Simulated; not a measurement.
Reactions of BClGaH5O2Si, SMILES `B[O][Ga]([Cl])[O][SiH3]`.

Isolated molecules relaxed with PBE0-D4/def2-TZVP; ΔE leaves out vibrations. CBS: MP2 limit from def2 TZ/QZ plus the TZ coupled-cluster correction, frozen cores. This one scheme is used for every species, atoms too. Open shells (•) are unrestricted, without spin–orbit coupling. Spin–orbit coupling would lower the free atoms: a little for B, Cl, O, Si; clearly for Ga. Elements past krypton have def2 core potentials. Bonds to Ga, I are less sure, by a few kJ/mol each and by 10 to 20 or more in all where they break to atoms, as the def2 sets lack core-valence functions. Scalar relativity is left out up to krypton. Each species was taken in one conformer, which may not be the lowest. Close contacts that the SMILES don't draw, and that count in the energies: Cl···B 2.15 Å in `BC(F)Cl`.

```tsv
reaction	CCSD(T)/CBS(def2) (kJ/mol)
`B[O][Ga]([Cl])[O][SiH3]` + `FCCl` → `BC(F)Cl` + `[OH][Ga]([Cl])[O][SiH3]`	123
`B[O][Ga]([Cl])[O][SiH3]` + NH₃ → `[NH2][Ga]([Cl])[O][SiH3]` + `BO`	0
`B[O][Ga]([Cl])[O][SiH3]` → B• + Cl• + Ga• + 5 H• + 2 O• + Si•	3867
`B[O][Ga]([Cl])[O][SiH3]` + `C=CCI` → `BC(=C)CI` + `[OH][Ga]([Cl])[O][SiH3]`	?
`B[O][Ga]([Cl])[O][SiH3]` + propane → `C[CH](C)[Ga]([Cl])[O][SiH3]` + `BO`	44
`B[O][Ga]([Cl])[O][SiH3]` + `CBNC` → `BN(C)BC` + `[OH][Ga]([Cl])[O][SiH3]`	29
`B[O][Ga]([Cl])[O][SiH3]` + `C[SiH2]N` → `BN[SiH2]C` + `[OH][Ga]([Cl])[O][SiH3]`	-11
`B[O][Ga]([Cl])[O][SiH3]` + HCl → `[SiH3][O][Ga]([Cl])[Cl]` + `BO`	?
`B[O][Ga]([Cl])[O][SiH3]` + `CSC=N` → `BN=CSC` + `[OH][Ga]([Cl])[O][SiH3]`	16
`B[O][Ga]([Cl])[O][SiH3]` + `N=CCl` → `B/N=C\Cl` + `[OH][Ga]([Cl])[O][SiH3]`	?
```

Problem. Fill in the missing values. (Estimate.)

Solution. Computed: `B[O][Ga]([Cl])[O][SiH3]` + `C=CCI` → `BC(=C)CI` + `[OH][Ga]([Cl])[O][SiH3]`: +108.4 kJ/mol; `B[O][Ga]([Cl])[O][SiH3]` + HCl → `[SiH3][O][Ga]([Cl])[Cl]` + `BO`: -63.6 kJ/mol; `B[O][Ga]([Cl])[O][SiH3]` + `N=CCl` → `B/N=C\Cl` + `[OH][Ga]([Cl])[O][SiH3]`: +15.0 kJ/mol.

Largest T1 diagnostic: 0.015, for `BN=CSC`.

Wall times of runs on species here (2 to 17 atoms): PBE0-D4/def2-TZVP relaxation (20 runs), 0.65 s to 3.2 min each on 2 to 4 threads, plus one NVIDIA H100 GPU for 5 of the runs; PBE0-D4/def2-TZVP vibrational analysis (15 runs), 1.5 s to 3.8 min each on 2 to 4 threads, plus one NVIDIA H100 GPU for 2 of the runs. They ran on various AMD EPYC, Arm Neoverse and Intel Xeon processors (where recorded). Some hosts and some GPUs were shared, so the times are rough. The program was a development build.
